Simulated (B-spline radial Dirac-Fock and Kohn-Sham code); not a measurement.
Total and shell-resolved photoionisation of Fr⁷⁺

System: Fr⁷⁺, configuration [Xe] 4f14 5d10 6s2.

Level of theory: the independent-particle Dirac-Slater model, thresholds from Dirac-Fock; a radial B-spline solver.

Computed thresholds (eV): K 101219.7, L1 18734.7, L2 17995.0, L3 15119.6, M1 4748.4, M2 4415.9, M3 3757.3, M4 3225.7, M5 3090.5, N1 1249.9, N2 1102.4, N3 934.3, N4 696.5, N5 665.2, N6 351.8, N7 344.4, O1 328.4, O2 271.9, O3 236.0, O4 151.2, O5 146.1, P1 105.7.

```
photon energy (eV)  total (b)  K (%)  L (%)  M (%)  N (%)  O (%)  P (%)
               300     472800      –      –      –      –   95.1    4.9
               322     449700      –      –      –      –   95.4    4.6
               600  3.899e+06      –      –      –   91.5    8.2    0.2
              2310     423400      –      –      –   88.3   11.5    0.3
            2984.4     238000      –      –      –   87.2   12.5    0.3
            5414.7     257600      –      –   77.2   19.3    3.3    0.1
              6000     200100      –      –   77.2   19.3    3.4    0.1
           22162.9      27530      –   74.8   19.2    4.9    1.0    0.1
             25400      19380      –   75.0   19.0    4.9    1.0    0.1
             72800       1167      –   75.8   18.2    4.7    1.1    0.1
            137000      968.6   78.6   16.3    3.9    1.0    0.2    0.0
            150000      765.5   78.8   16.1    3.8    1.0    0.2    0.0
```

Task: With what power of the photon energy does the total fall between 137000 and 150000 eV?

Result: As E^-2.60. The non-relativistic Born limit for an s electron far above threshold is E^-3.5; near threshold and at relativistic energies the fall is slower.
